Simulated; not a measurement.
Results of a calculation; reference values are marked as such.
Q: Fm XLIV, configuration [Kr] 4d10 4f11. Code: a radial shooting solver on a logarithmic mesh with Libxc functionals. Model: non-relativistic Kohn-Sham, TPSS, spin-polarised, spherical densities, point nucleus; open shells are filled with parallel spins first (spin-orbit coupling, left out, can overturn this in heavy ions); meta-GGA in the generalised Kohn-Sham scheme; relativity is left out, which matters for an element this heavy. Some entries of the table are withheld. Estimate them.

orbital,occ.,eigenvalue (hartree),<r^2> (bohr^2),<1/r> (bohr^-1)
1s down,1,-4452.954,0.0003049,99.46
1s up,1,-4452.954,0.0003049,99.46
2s up,1,-834.9627,0.004649,23.68
2s down,1,-834.9541,0.004649,23.68
2p up,3,-811.8837,0.003407,23.72
2p down,3,-811.8785,0.003406,23.72
3s up,1,-259.5259,0.02745,9.433
3s down,1,-259.3036,0.02742,9.439
3p up,3,-248.1337,0.02492,9.399
3p down,3,-247.9337,0.02490,9.405
3d up,5,-226.9946,0.01869,9.353
3d down,5,-226.8516,0.01866,9.358
4s up,1,-107.8324,0.1134,4.482
4s down,1,-107.6304,0.1136,4.477
4p up,3,-102.3917,0.1119,4.420
4p down,3,-102.1837,0.1121,4.414
4d up,5,-92.33223,(1),4.303
4d down,5,-92.10498,(2),4.296
4f up,7,-78.62883,(3),4.127
4f down,4,-78.34879,(4),4.122
5s up,0,-58.48832,0.3556,2.488
5s down,0,-58.40747,0.3563,2.484
5p up,0,-55.93503,(5),2.442
5p down,0,-55.85390,(6),2.438

A: 
(1) 4d up <r^2> (bohr^2): 0.1064
(2) 4d down <r^2> (bohr^2): 0.1066
(3) 4f up <r^2> (bohr^2): 0.09006
(4) 4f down <r^2> (bohr^2): 0.09038
(5) 5p up <r^2> (bohr^2): 0.3630
(6) 5p down <r^2> (bohr^2): 0.3638

Cost: the calculation behind this took 0.16 s of wall time on one thread (processor not recorded).
